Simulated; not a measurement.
Reactions of FH5OSSi2, SMILES `O[SiH2][SiH](F)S`.

Isolated molecules relaxed with PBE0-D4/def2-TZVP; ΔE leaves out vibrations. CCSD(T)/CBS adds triple-zeta CCSD(T) − MP2 to the extrapolated MP2 energy (def2 sets, frozen cores). This one scheme is used for every species, atoms too. Open shells (•) are unrestricted, without spin–orbit coupling. Spin–orbit coupling would lower the free atoms: a little for F, O, S, Si. Elements past krypton have def2 core potentials. For Nb outer-core shells are correlated without core-valence functions, so the limit isn't a true one: a few kJ/mol of doubt a bond, and 10 to 20 or more in all where bonds break to atoms. Each species was taken in one conformer, which may not be the lowest. Close contacts that the SMILES don't draw, and that count in the energies: S···Al 2.53 Å in `F[SiH]([AlH2])S`.

(1) Order these by ΔE at CCSD(T)/CBS, lowest first. (Estimate.)
A. `O[SiH2][SiH](F)S` + `[NH]=[Nb]([NH2])([NH2])[Cl]` → `O[SiH2][SiH](S)Cl` + `[NH]=[Nb]([NH2])([NH2])[F]`
B. `O[SiH2][SiH](F)S` → `F[SiH]S`• + `O[SiH2]`•
C. `O[SiH2][SiH](F)S` → F• + 5 H• + O• + S• + 2 Si•
D. `O[SiH2][SiH](F)S` → `O[SiH2]F` + `[SiH]S`
E. `O[SiH2][SiH](F)S` + `O[CH]([AlH2])[SiH3]` → `F[SiH]([AlH2])S` + `O[SiH2]C(O)[SiH3]`
F. `O[SiH2][SiH](F)S` + H₂O → `O[SiH2][SiH](O)F` + H₂S
G. `O[SiH2][SiH](F)S` + `[NH2][AlH][SiH3]` → `N[SiH](F)S` + `O[SiH2][AlH][SiH3]`
H. `O[SiH2][SiH](F)S` + `N[SiH2]N[SiH2]Cl` → `O[SiH2]N[SiH2]Cl` + `N[SiH2][SiH](F)S`

Largest T1 diagnostic: 0.020, for `[NH]=[Nb]([NH2])([NH2])[F]`.

Answers

(1) F (-9.5 kcal/mol), E (-4.7 kcal/mol), H (-2.1 kcal/mol), G (+5.8 kcal/mol), A (+9.1 kcal/mol), D (+31.5 kcal/mol), B (+79.7 kcal/mol), C (+815.4 kcal/mol).

Wall times of runs on species here (3 to 13 atoms): PBE0-D4/def2-TZVP relaxation (20 runs), 0.6 s to 3 min each; PBE0-D4/def2-TZVP vibrational analysis (13 runs), 0.8 s to 3 min each. They ran on 2 to 4 threads of various AMD EPYC, Arm Neoverse and Intel Xeon processors (where recorded). Some hosts were shared, and the program was a development build.
